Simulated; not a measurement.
Results of a calculation; reference values are marked as such.
Th+, 89 electrons, occupied as [Hg] 6p5.75 6d1 7s2 7p0.25 (fractional occupations, a model configuration).

Level of theory: scalar-relativistic Kohn-Sham, exchange-only LDA, spin-polarised, spherical densities, finite nucleus; open shells are filled with parallel spins first (spin-orbit coupling, left out, can overturn this in heavy ions); Fermi nuclear charge, rms radius 5.7848 fm (a radial shooting solver on a logarithmic mesh with Libxc functionals).

Energy parts (eV):
part                   energy
total              -718659.87
kinetic             836724.53
electron-nucleus  -1811426.13
Hartree             267748.84
exchange            -11707.11

Orbitals (lengths in bohr, moments of r in powers of bohr; r(max) is where P^2 peaks; r(90%) holds 90 % of the orbital's charge):
orbital,occ.,eigenvalue (eV),<r^2>,<r>,r(max),r(90%)
1s up,1,-109834.0,0.0002789,0.01411,0.008461,0.0261
1s down,1,-109834.0,0.0002789,0.01411,0.008461,0.0261
2s up,1,-20376.53,0.004179,0.05927,0.05000,0.0925
2s down,1,-20376.51,0.004179,0.05927,0.05000,0.0925
2p up,3,-17073.39,0.003691,0.05488,0.04244,0.0897
2p down,3,-17073.37,0.003691,0.05488,0.04244,0.0897
3s up,1,-5112.261,0.02677,0.1529,0.1413,0.225
3s down,1,-5112.245,0.02677,0.1529,0.1413,0.225
3p up,3,-4189.508,0.02845,0.1566,0.1435,0.234
3p down,3,-4189.490,0.02845,0.1566,0.1435,0.234
3d up,5,-3357.234,0.02365,0.1422,0.1171,0.220
3d down,5,-3357.214,0.02365,0.1422,0.1171,0.220
4s up,1,-1289.685,0.1244,0.3321,0.3151,0.475
4s down,1,-1289.658,0.1244,0.3321,0.3151,0.475
4p up,3,-987.7461,0.1445,0.3568,0.3357,0.515
4p down,3,-987.7180,0.1445,0.3568,0.3357,0.515
4d up,5,-673.5068,0.1583,0.3709,0.3392,0.549
4d down,5,-673.4750,0.1583,0.3709,0.3392,0.549
4f up,7,-336.8212,0.1611,0.3703,0.2959,0.576
4f down,7,-336.7878,0.1611,0.3703,0.2959,0.576
5s up,1,-290.2320,0.5434,0.6973,0.6595,0.985
5s down,1,-290.1504,0.5434,0.6973,0.6595,0.985
5p up,3,-197.8621,0.6915,0.7850,0.7324,1.12
5p down,3,-197.7762,0.6913,0.7849,0.7324,1.12
5d up,5,-98.3295,0.9816,0.9297,0.8349,1.36
5d down,5,-98.2115,0.9798,0.9289,0.8348,1.35
6s up,1,-53.5578,2.611,1.530,1.410,2.17
6s down,1,-53.0739,2.592,1.524,1.407,2.16
6p up,3,-30.8276,3.882,1.860,1.672,2.67
6p down,2.75,-30.1287,3.846,1.851,1.665,2.66
6d up,1,-9.6349,9.143,2.823,2.346,4.23
6d down,0,-8.7545,9.318,2.843,2.337,4.29
7s up,1,-10.0993,15.10,3.678,3.312,5.25
7s down,1,-9.3230,15.55,3.730,3.335,5.34
7p up,0.25,-5.7981,25.89,4.810,4.291,6.91
7p down,0,-5.2250,27.32,4.938,4.366,7.12

The highest occupied level is 7p up at -5.798 eV. The configuration is held as typed, so some empty levels lie below it. The density falls to 0.001 e/bohr^3 at r = 5.22 bohr. The electron density at the nucleus is 5.703e+06 e/bohr^3 (large components only).

Time and hardware: the run behind this needed 0.34 s of wall time on one thread (processor not recorded).
